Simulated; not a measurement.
## Relative stability

Two relaxed structures of CHBOSe, singlet (PBE0-D4/def2-TZVP; forces vanish, vibrations not checked).

A:

B1  (0.552, -0.274, 0.329)
C2  (-0.958, -0.534, 0.007)
O3  (-1.287, -1.345, -0.825)
Se4  (2.216, 0.018, 0.690)
H5  (-1.725, 0.045, 0.563)
(Å)

B:

B1  (0.354, -1.856, 0.507)
C2  (0.372, -0.252, 0.246)
O3  (-0.621, -0.930, -0.183)
Se4  (0.609, 1.540, 0.072)
H5  (-0.646, 1.830, -0.662)
(Å)

Program: an electronic-structure code. Basis: def2-TZVPP. Cores are frozen in the correlated methods. Filled d shells of the heavier atoms are correlated. The def2 sets are not built for correlating such inner shells, so the correlated values are less sure here. B3LYP uses VWN-RPA correlation.

(1) Which structure is lower at CCSD(T), and by how much? (An estimate is asked for; the value comes from the calculation.)

No T1 diagnostic of these runs exceeds 0.017. The restricted Hartree–Fock reference is unstable towards an unrestricted one at one or more of these structures.

Answers

(1) The calculation gives: A, by 81.94 kcal/mol (electronic energy, against the other). By their contacts, A is CHBOSe ([O][CH][B][Se]) and B is CHBOSe ([SeH][C]1[B][O]1).

All methods give the same order:

```
   method  E(B) − E(A) (kcal/mol)
   PBE-D4                   80.55
r2SCAN-D4                   82.15
  PBE0-D4                   81.54
 B3LYP-D4                   83.72
  wB97M-V                   78.51
       HF                   83.69
      MP2                   87.41
     CCSD                   81.72
  CCSD(T)                   81.94
```

Labels in which every atom is bracketed show which atoms are joined, not bond orders.

For scale, one of the runs: CCSD(T)/def2-TZVPP, 155 basis functions, launched by `dft run in.yaml --threads 2 --pin off --events-out ev --progress --plain --max-ram 4352MiB`. Hardware: 2 CPU threads of an AMD EPYC 7R43, shared host. Wall time 42 s; peak host memory 1.1 GiB.
